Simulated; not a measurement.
Compare A (`[CH3][SnH2][SiH2]O`) with its isomer B (`[SiH3]O[CH2][SnH3]`).

Program: an electronic-structure code. Geometries: PBE0-D4/def2-TZVP. ΔE: electronic, gas phase. CCSD(T)/CBS is the MP2 limit (def2-TZVPP, def2-QZVPP) plus CCSD(T) − MP2 in def2-TZVPP, frozen cores. Functionals use def2-TZVPP. B3LYP here is the variant with VWN-RPA as its local correlation; programs differ in this. def2 core potentials past Kr. For Sn outer-core shells are correlated without core-valence functions, which leaves a few kJ/mol of doubt a bond. Each species was taken in one conformer, which may not be the lowest.

Q: Which is lower in electronic energy at CCSD(T)/CBS, and by how much? (Best estimate.)

A: The calculation gave: A, by 32.6 kcal/mol.

Q: Give E(B) − E(A) in kcal/mol with MP2/def2-TZVPP, B3LYP-D4, B3LYP, CCSD/def2-TZVPP, PBE0-D4, HF/def2-TZVPP, ωB97M-V. (Best estimate.)

A: The calculation gave: MP2/def2-TZVPP 32.5, B3LYP-D4 29.8, B3LYP 30.4, CCSD/def2-TZVPP 30.4, PBE0-D4 32.6, HF/def2-TZVPP 27.9, ωB97M-V 30.5. None reverses the order clearly.

Largest T1 diagnostic: 0.013.

In def2-TZVPP, CCSD(T) changes the Hartree–Fock value by +2.6 kcal/mol (the triples alone add +0.1 kcal/mol) and MP2 changes it by +4.5 kcal/mol.

Wall-clock times of runs on species here (12 atoms): PBE0-D4/def2-TZVPP single point (2 runs), 2.4 to 3.5 s each; B97M-V/def2-TZVPP single point, 5.5 s; PBE0-D4/def2-TZVP relaxation (2 runs), 42 to 53 s each; CCSD(T)/def2-TZVPP single point (2 runs), 2.3 to 4.3 min each. They ran on 4 threads of Arm Neoverse V1 or Intel Xeon Platinum 8488C. The hosts were shared, and the program was a development build.
